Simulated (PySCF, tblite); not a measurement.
Compound: C₆H₇FSi.
Structure used (GFN2-xTB), in Å, numbered top down from 1:
```
atom  x, y, z in Å
F1     3.8463   -1.5539   -0.1277
C2     3.5166   -0.2535    0.2074
C3     2.0876   -0.0432    0.1557
C4     0.8881    0.0725    0.0960
C5    -0.4996    0.1611    0.0150
C6    -1.3295    1.1958    0.2397
C7    -2.7126    0.6621   -0.0115
Si8   -1.9099   -1.0429   -0.4252
H9     4.0369    0.3954   -0.5092
H10    3.9038   -0.0841    1.2206
H11   -1.0890    2.2055    0.5377
H12   -3.3559    0.7137    0.8671
H13   -3.2309    1.1821   -0.8174
H14   -2.1657   -2.1264    0.5200
H15   -1.9905   -1.4763   -1.8175
```

The calculation used CAM-B3LYP/def2-SVPD in PySCF (dipole) on a GFN2-xTB geometry, gas phase.

Take the most abundant isotopes and a rigid rotor. 

(1) Give the principal moments of inertia and the rotational constants in MHz.

(2) Classify the top.

(3) Is it planar, by Δ = Ic − Ia − Ib?

(4) Give the other two planar moments, Paa and Pbb, and the rms extents of the mass along the axes.

(5) Predict some low-J microwave lines.

(6) Estimate the classical rotational partition function at 25 K, 50 K and 200 K.

## Answers

(1) Ia = 101.37, Ib = 778.94, Ic = 867.98 u·Å²; 505379 MHz·u·Å²/I gives A = 4986, B = 648.8, C = 582.2 MHz.

(2) A near-prolate asymmetric top: κ = (2 × 648.8 − 4986 − 582.2)/(4986 − 582.2) = -0.97.

(3) Not planar: Δ = Ic − Ia − Ib = -12.33 u·Å². For a rigid frame Δ = −2 Σ m c², so Σ m c² = 6.16 u·Å² lies off the ab plane, practically all of it from hydrogen. The atom farthest from that plane is 1.22 Å away.

(4) Paa = Σ m a² = (Ib + Ic − Ia)/2 = 772.78 and Pbb = Σ m b² = (Ia + Ic − Ib)/2 = 95.21 u·Å². With the mass M = 126.03 u, the rms extents √(P/M) along a, b and c are 2.48, 0.87, 0.22 Å.

(5) The dipole components are |μa| = 1.76 D, |μb| = 1.54 D, |μc| = 0.00 D; the mirror of this Cs structure is the ab plane, so μc vanishes by symmetry and there are no c-type lines. Intensities carry the squares of the components, which stand as 1.00 : 0.77 (a : b). Some lines, for components of 0.1 D or more:

```
type  branch         J(Ka,Kc)    MHz  lower level (cm⁻¹)
   a       R  1(0,1) ← 0(0,0)   1231               0.000
   a       R  2(1,2) ← 1(1,1)   2396               0.186
   a       R  2(0,2) ← 1(0,1)   2461               0.041
   b       Q  1(1,0) ← 1(0,1)   4403               0.041
   b       Q  2(1,1) ← 2(0,2)   4471               0.123
   b       R  2(1,2) ← 1(0,1)   6732               0.041
   b       Q  2(2,1) ← 2(1,2)  13210               0.266
   b       Q  3(2,2) ← 3(1,3)  13310               0.385
   b       R  3(2,2) ← 2(1,1)  16704               0.272
   b       Q  3(3,0) ← 3(2,1)  21847               0.830
   b       Q  3(3,1) ← 3(2,2)  21851               0.829
   b       R  3(3,1) ← 2(2,0)  25543               0.706
```

(6) Point group Cs, symmetry number σ = 1; q = (√π/σ)·√((kT/h)³/(ABC)), k/h = 20836.6 MHz/K: 15400 at 25 K, 43400 at 50 K, 347000 at 200 K.

Its GFN2-xTB frequencies are all real (lowest 27 cm⁻¹). These are rigid-rotor constants of the computed structure; measured ground-state constants (B0) also hold zero-point vibration.

Time: 91 s of wall time; peak memory 1.0 GiB. Hardware: Arm Neoverse N1, one thread, shared host with 64 logical CPUs at a one-minute load of 60. This is the CAM-B3LYP/def2-SVPD job that gave the dipole, with the excitations it also computed.
